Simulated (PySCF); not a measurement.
C2H6F2Si. Atoms are numbered in the order given.

```xyz
11

C     -1.9741     0.4937     0.5270
C     -0.8062     0.0977    -0.3611
F     -0.4384     1.1923    -1.1528
Si     0.7223    -0.4182     0.6262
F      1.8689    -0.9703    -0.3897
H     -2.3280    -0.3712     1.1104
H     -2.8101     0.8633    -0.0865
H     -1.6867     1.2937     1.2283
H     -1.1124    -0.7152    -1.0453
H      1.2619     0.7599     1.3523
H      0.3704    -1.5216     1.5613
```
Charge 0, spin multiplicity 1.

Geometry optimised at ωB97X-D3(BJ)/def2-SVP. The structure was generated by enumeration; whether it is a known compound was not checked. Other conformers were not sampled.

The numbers are results of PBE/def2-TZVP in PySCF, not measurements.

ESP charges are fitted to the potential on shells at 1.4 to 2.0 van der Waals radii. Atomic charges (e):

```json
[
 {"atom": "C1", "Löwdin": "-0.32", "Mulliken": "-0.36", "meta-Löwdin": "-0.36", "IAO": "-0.44", "ESP fit": "…"},
 {"atom": "C2", "Löwdin": "-0.48", "Mulliken": "0.03", "meta-Löwdin": "-0.04", "IAO": "-0.11", "ESP fit": "…"},
 {"atom": "F3", "Löwdin": "0.11", "Mulliken": "-0.20", "meta-Löwdin": "-0.31", "IAO": "-0.32", "ESP fit": "-0.23"},
 {"atom": "Si4", "Löwdin": "0.22", "Mulliken": "0.44", "meta-Löwdin": "0.89", "IAO": "1.05", "ESP fit": "…"},
 {"atom": "F5", "Löwdin": "0.00", "Mulliken": "-0.29", "meta-Löwdin": "-0.48", "IAO": "-0.52", "ESP fit": "-0.24"},
 {"atom": "H6", "Löwdin": "0.14", "Mulliken": "0.12", "meta-Löwdin": "0.13", "IAO": "0.16", "ESP fit": "0.14"},
 {"atom": "H7", "Löwdin": "0.13", "Mulliken": "0.13", "meta-Löwdin": "0.13", "IAO": "0.16", "ESP fit": "0.17"},
 {"atom": "H8", "Löwdin": "0.13", "Mulliken": "0.13", "meta-Löwdin": "0.12", "IAO": "0.15", "ESP fit": "0.16"},
 {"atom": "H9", "Löwdin": "0.14", "Mulliken": "0.09", "meta-Löwdin": "0.12", "IAO": "0.15", "ESP fit": "…"},
 {"atom": "H10", "Löwdin": "-0.03", "Mulliken": "-0.03", "meta-Löwdin": "-0.10", "IAO": "-0.13", "ESP fit": "-0.05"},
 {"atom": "H11", "Löwdin": "-0.04", "Mulliken": "-0.05", "meta-Löwdin": "-0.11", "IAO": "-0.14", "ESP fit": "-0.07"}
]
```

**Question.** What belongs in the gaps? (An estimate is asked for; the answer gives what the named calculation found.)

**Answer.** 
- C1, ESP fit: -0.54
- C2, ESP fit: 0.22
- Si4, ESP fit: 0.37
- H9, ESP fit: 0.07

**Question.** Give the Mayer and Wiberg (Löwdin basis) orders of the bonds. (Estimate from the structure and the level; the computed values follow.)

**Answer.** 
```tsv
bond	Mayer	Wiberg
C1–C2	0.98	1.31
C2–F3	1.00	1.60
C2–Si4	0.98	1.08
Si4–F5	1.12	1.73
C1–H6	0.95	0.89
C1–H7	0.95	0.89
C1–H8	0.96	0.90
C2–H9	0.92	0.83
Si4–H10	0.93	0.93
Si4–H11	0.91	0.93
```
